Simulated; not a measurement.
Neutral uranium, 92 electrons, occupied as [Rn] 5f3 6d1 7s2. All-electron calculation, Dirac Kohn-Sham, PBE, spin-unpolarised, spherical densities, finite nucleus; open shells fill j = l - 1/2 first; Fermi nuclear charge, rms radius 5.8571 fm. Program: a radial shooting solver on a logarithmic mesh with Libxc functionals.

Unscreened Slater integrals over Kohn-Sham orbitals (hartree). Large and small components are both included. Empty in this configuration: 5f7/2.

integral,value
"F0(6d3/2,6d3/2)",0.28581
"F2(6d3/2,6d3/2)",0.14447
"F0(6d3/2,5f5/2)",0.35938
"F2(6d3/2,5f5/2)",0.11920
"G1(6d3/2,5f5/2)",0.084189
"G3(6d3/2,5f5/2)",0.058231
"F0(6d3/2,7s1/2)",0.24314
"G2(6d3/2,7s1/2)",0.094235
"F0(6d3/2,6p3/2)",0.34620
"F2(6d3/2,6p3/2)",0.15634
"G1(6d3/2,6p3/2)",0.17143
"G3(6d3/2,6p3/2)",0.10590
"F0(6d3/2,5f7/2)",0.35700
"F2(6d3/2,5f7/2)",0.12157
"G3(6d3/2,5f7/2)",0.061664
"G5(6d3/2,5f7/2)",0.044847
"F0(5f5/2,5f5/2)",0.62082
"F2(5f5/2,5f5/2)",0.29992
"F4(5f5/2,5f5/2)",0.19279
"F0(5f5/2,7s1/2)",0.27783
"G3(5f5/2,7s1/2)",0.020094
"F0(5f5/2,6p3/2)",0.52154
"F2(5f5/2,6p3/2)",0.23585
"G2(5f5/2,6p3/2)",0.16743
"G4(5f5/2,6p3/2)",0.12108
"F0(5f5/2,5f7/2)",0.60985
"F2(5f5/2,5f7/2)",0.29365
"F4(5f5/2,5f7/2)",0.18850
"G2(5f5/2,5f7/2)",0.29334
"G4(5f5/2,5f7/2)",0.18835
"G6(5f5/2,5f7/2)",0.13712
"F0(7s1/2,7s1/2)",0.22060
"F0(7s1/2,6p3/2)",0.27147
"G1(7s1/2,6p3/2)",0.029737
"F0(7s1/2,5f7/2)",0.27671
"G3(7s1/2,5f7/2)",0.021912
"F0(6p3/2,6p3/2)",0.47490
"F2(6p3/2,6p3/2)",0.25886
"F0(6p3/2,5f7/2)",0.51520
"F2(6p3/2,5f7/2)",0.23557
"G2(6p3/2,5f7/2)",0.17131
"G4(6p3/2,5f7/2)",0.12318
"F0(5f7/2,5f7/2)",0.59932
"F2(5f7/2,5f7/2)",0.28787
"F4(5f7/2,5f7/2)",0.18458
"F6(5f7/2,5f7/2)",0.13430

Run time: the calculation behind this needed 0.2 s of wall time on one thread (processor not recorded).
